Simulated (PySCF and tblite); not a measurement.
Values are calculated unless marked as measured or tabulated.
Barrier and rate of a rearrangement

System: C8H7Cl, numbered as in [Cl:1][C:2]1=[CH:3][C@@H:4]2[CH:5]=[CH:6][C@@H:7]3[C@H:8]1[C@H:9]23.

Motion: Cope rearrangement (breaking C8–C7, making C3–C5). Level: BHandHLYP/pcSseg-1 + D3(BJ) on PBE0-D3(BJ)/def2-SVP stationary points, with GFN2-xTB thermal terms. Rates follow Eyring's equation with the number of equivalent paths and no tunnelling. Shieldings: GIAO at the same DFT level; methyl-like tops are averaged, other torsions stay as in the two minima; line shapes leave out couplings. (PySCF 2.14 with density fitting, tblite 0.8.)

```tsv
point	symmetry	E(GFN2) kcal/mol	E(DFT) kcal/mol	ZPE change kcal/mol	lowest mode cm⁻¹	dipole D
start	C1	0.0	0.0	0.00	133	1.87
saddle	Cs	6.7	11.6	-1.01	404i	2.06
end	C1	0.0	0.0	0.00	133	1.87
```

```
Electronic barrier                                      : 11.6 kcal/mol
Barrier with zero-point energy                          : 10.6 kcal/mol
ΔH‡ (298 K)                                             : 10.4 kcal/mol
ΔS‡ (298 K, symmetry apart)                             : -1.1 cal/(mol K)
Paths                                                   : 1 equivalent path
End point                                               : the same structure with atoms interchanged, or its mirror image
Mean lifetime of the start against this motion at 298 K : 13 µs
Cost                                                    : 4.3 min on 1 thread of Arm Neoverse V1, on a host shared with other jobs (rough), peak memory 0.93 GiB, launched as `OMP_NUM_THREADS=1 python ens_run.py task.json out`
```

```csv
T/K,ΔG‡ kcal/mol,k s⁻¹
150,10.7,0.00095
200,10.7,8.9
250,10.7,2220
298,10.8,8×10⁴
350,10.8,1.3×10⁶
400,10.9,9.4×10⁶
500,11.0,1.6×10⁸
```

ΔG and ΔG‡ leave out symmetry numbers and mirror images; rates count paths: 1 out.

Sites that the motion interchanges:

```json
{"nucleus": "¹³C", "site": "C5", "ppm": "141.6", "scale": "δ against TMS"}
{"nucleus": "¹³C", "site": "C7", "ppm": "41.1", "scale": "δ against TMS"}
{"nucleus": "¹³C", "site": "C3", "ppm": "135.3", "scale": "δ against TMS"}
{"nucleus": "¹³C", "site": "C8", "ppm": "44.7", "scale": "δ against TMS"}
{"nucleus": "¹H", "site": "H on C5", "ppm": "5.76", "scale": "δ against TMS"}
{"nucleus": "¹H", "site": "H on C7", "ppm": "2.50", "scale": "δ against TMS"}
{"nucleus": "¹H", "site": "H on C3", "ppm": "5.48", "scale": "δ against TMS"}
{"nucleus": "¹H", "site": "H on C8", "ppm": "2.42", "scale": "δ against TMS"}
```

```tsv
nucleus	sites	¹H MHz	spread Hz	coalescence K	k there s⁻¹
¹³C	C5 / C7	100	2528	261	5600
¹³C	C5 / C7	500	12639	282	2.8×10⁴
¹³C	C5 / C7	700	17695	287	4×10⁴
¹³C	C3 / C8	100	2279	260	5080
¹³C	C3 / C8	500	11396	281	2.5×10⁴
¹³C	C3 / C8	700	15954	286	3.5×10⁴
¹H	H on C5 / H on C7	100	325	238	728
¹H	H on C5 / H on C7	500	1626	256	3610
¹H	H on C5 / H on C7	700	2277	260	5080
¹H	H on C3 / H on C8	100	306	237	680
¹H	H on C3 / H on C8	500	1531	255	3400
¹H	H on C3 / H on C8	700	2143	259	4790
```
